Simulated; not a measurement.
Reactions of `BC(O)=[Se]`.

Isolated molecules relaxed with PBE0-D4/def2-TZVP; ΔE leaves out vibrations. CCSD(T)/CBS is the MP2 limit (def2-TZVPP, def2-QZVPP) plus CCSD(T) − MP2 in def2-TZVPP, frozen cores. This one scheme is used for every species. For As, Se outer-core shells are correlated without core-valence functions, which leaves a few kJ/mol of doubt a bond. Scalar relativity is left out up to krypton. Each species was taken in one conformer, which may not be the lowest. Close contacts that the SMILES don't draw, and that count in the energies: Se···B 2.31 Å in `BC(O)=[Se]`.

(1) Order these by ΔE at CCSD(T)/CBS, lowest first. (An estimate is asked.)
A. `BC(O)=[Se]` + `OC[AsH2]` → `B[AsH]CO` + `OC=[Se]`
B. `BC(O)=[Se]` + `CB[SiH2]S` → `BS[SiH2]BC` + `OC=[Se]`
C. `BC(O)=[Se]` + `C=C([SiH3])S` → `BSC(=C)[SiH3]` + `OC=[Se]`
D. `BC(O)=[Se]` + H₂S → `OC(S)=[Se]` + BH₃
E. `BC(O)=[Se]` + `CC(O)F` → `BOC(C)F` + `OC=[Se]`
F. `BC(O)=[Se]` + `CBF` → `BCBF` + `OC=[Se]`
G. `BC(O)=[Se]` + `CC1=C(N)S1` → `BC1=C(C)S1` + `NC(O)=[Se]`

Largest T1 diagnostic: 0.019, for `BC(O)=[Se]`.

Answers

(1) G (-108.8 kJ/mol), E (-87.6 kJ/mol), C (-59.7 kJ/mol), B (-45.1 kJ/mol), A (+20.8 kJ/mol), F (+34.4 kJ/mol), D (+55.0 kJ/mol).

Wall times of runs on species here (3 to 13 atoms): PBE0-D4/def2-TZVPP single point (18 runs), 0.25 to 10 s each; PBE0-D4/def2-TZVP vibrational analysis (14 runs), 2.9 s to 3.9 min each. They ran on 2 to 4 threads of various AMD EPYC, Arm Neoverse and Intel Xeon processors (where recorded). Some hosts were shared with other jobs. The program was a development build.
